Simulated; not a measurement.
All-electron atom: Po4+ in [Xe] 4f14 5d10 6s1.5 6d0.5 (fractional occupations, a model configuration). Calculated with a radial shooting solver on a logarithmic mesh with Libxc functionals: scalar-relativistic Kohn-Sham, Wu-Cohen GGA, spin-polarised, spherical densities, finite nucleus; open shells are filled with parallel spins first (spin-orbit coupling, left out, can overturn this in heavy ions); Fermi nuclear charge, rms radius 5.5628 fm.

Radial electron density D(r) = 4 pi r^2 rho(r):

r (bohr),D(r) (e/bohr),spin D(r)
0.001502,24.33,0.00161
0.001763,29.97,0.00197
0.002053,36.28,0.00236
0.00239,43.56,0.00279
0.002782,51.81,0.00326
0.003239,60.94,0.00374
0.0038,71.32,0.00425
0.004424,81.56,0.00467
0.005151,91.71,0.00499
0.005996,101.1,0.00513
0.007037,109.5,0.00502
0.008192,115.1,0.00459
0.009537,118.0,0.00384
0.0111,117.7,0.00278
0.01292,114.7,0.00156
0.01517,109.9,0.000411
0.01766,105.8,-0.000156
0.02056,104.6,0.000243
0.02393,108.6,0.00194
0.02808,119.2,0.00509
0.03269,133.9,0.00873
0.03806,149.0,0.0117
0.04431,159.0,0.0125
0.05158,159.3,0.0104
0.06053,149.0,0.00619
0.07047,135.0,0.00369
0.08203,126.3,0.00655
0.0955,129.3,0.0154
0.1121,142.1,0.0251
0.1305,151.1,0.0252
0.1519,144.5,0.0133
0.1768,121.8,0.000337
0.2058,97.13,0.00465
0.2416,86.72,0.0317
0.2812,93.78,0.0540
0.3274,102.7,0.0442
0.3811,97.93,0.0117
0.4473,76.73,0.00465
0.5207,53.12,0.0515
0.6061,37.18,0.111
0.7057,30.42,0.117
0.8215,27.61,0.0614
0.964,23.64,0.0169
1.122,18.00,0.0706
1.307,12.11,0.214
1.521,7.377,0.368
1.785,4.035,0.457
2.078,2.138,0.455
2.419,1.088,0.396
2.816,0.5551,0.313
3.278,0.2917,0.223
3.847,0.1446,0.131
4.479,0.06525,0.0633
5.214,0.02331,0.0231
6.07,0.005949,0.00594
7.123,0.0009057,0.000905

D(r) has 4 maxima, at r = 0.0102, 0.0480, 0.134, 0.338 bohr, and minima at 0.0199, 0.0854, 0.242 bohr, inside which lie 1.87, 10.96, 30.11 electrons.

Run time: the calculation behind this needed 0.34 s of wall time on one thread (processor not recorded).
